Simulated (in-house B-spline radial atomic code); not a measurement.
# Removing one electron from No LVII (No56+)

Closed shell [Kr] 4d10. Computed with a B-spline radial code for spherical atoms: Koopmans values of Dirac-Hartree-Fock plus a diagonal self-energy, in second order or with its direct term screened (direct RPA, with the hole-particle interaction, or full time-dependent Hartree-Fock), linearised in energy; no-pair Dirac-Coulomb Hamiltonian, finite nucleus. Shifts add to the Koopmans value (the ΔSCF shift is orbital relaxation alone); the final value takes TDHF screening with Breit and QED.

Command:
```bash
python run_mb.py task.json out
```
Settings (nuclear radius in fm, box in bohr, cutoff in hartree):
```
basis_form          2
Z                   102
core_configuration  [Kr] 4d10
rms_radius          5.89892
mass_number         259
speed_of_light      137.036
box_radius          2.346
lmax                7
intervals           56
virtual_cutoff      41616.0
```

Time taken, with all properties: 45 s on 1 thread of Intel(R) Xeon(R) Platinum 8488C, on a shared host.

Energies in eV:

| subshell | Koopmans | ΔSCF shift | second order | direct RPA | hole-particle | TDHF | Breit + QED | final |
| --- | --- | --- | --- | --- | --- | --- | --- | --- |
| 4d5/2 | 3630.92 | -1.666 | ? | ? | ? | ? | ? | ? |
| 4d3/2 | 3726.09 | -1.875 | 0.228 | 0.302 | 0.216 | 0.223 | -3.930 | 3722.39 |

(1) What does the self-energy do to 4d5/2?

Answers

(1) It shifts the removal energy by 0.189 eV in second order, 0.313 with direct RPA, 0.225 with the hole-particle term and 0.233 with TDHF screening (quasi-particle weight 0.995); Breit and QED add -2.738 eV. The final value is 3628.42 eV, against 3627 ± 5 eV (NIST, tabulated theory).
